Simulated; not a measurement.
H, configuration 1s1 (the NIST ground configuration). All-electron calculation, scalar-relativistic Kohn-Sham, PBEsol, spin-unpolarised, spherical densities, finite nucleus; Gaussian nuclear charge, rms radius 0.8783 fm; without spin polarisation the odd electron is poorly described. Program: a radial shooting solver on a logarithmic mesh with Libxc functionals.

Radial electron density D(r) = 4 pi r^2 rho(r):

| r (bohr) | D(r) (e/bohr) |
|---|---|
| 0.07375 | 0.01659 |
| 0.08654 | 0.02227 |
| 0.1007 | 0.02932 |
| 0.1173 | 0.03844 |
| 0.1376 | 0.05081 |
| 0.1602 | 0.06580 |
| 0.1865 | 0.08457 |
| 0.2189 | 0.1091 |
| 0.2548 | 0.1376 |
| 0.2967 | 0.1714 |
| 0.3482 | 0.2130 |
| 0.4053 | 0.2575 |
| 0.4718 | 0.3056 |
| 0.5537 | 0.3578 |
| 0.6446 | 0.4053 |
| 0.7504 | 0.4464 |
| 0.8806 | 0.4773 |
| 1.025 | 0.4897 |
| 1.193 | 0.4816 |
| 1.401 | 0.4489 |
| 1.63 | 0.3965 |
| 1.898 | 0.3283 |
| 2.228 | 0.2484 |
| 2.593 | 0.1746 |
| 3.019 | 0.1116 |
| 3.543 | 0.06202 |
| 4.124 | 0.03130 |
| 4.801 | 0.01370 |
| 5.634 | 0.004784 |
| 6.559 | 0.001439 |

D(r) has 1 maximum, at r = 1.04 bohr.

Run time: the run behind this took 0.05 s of wall time on one thread (processor not recorded).
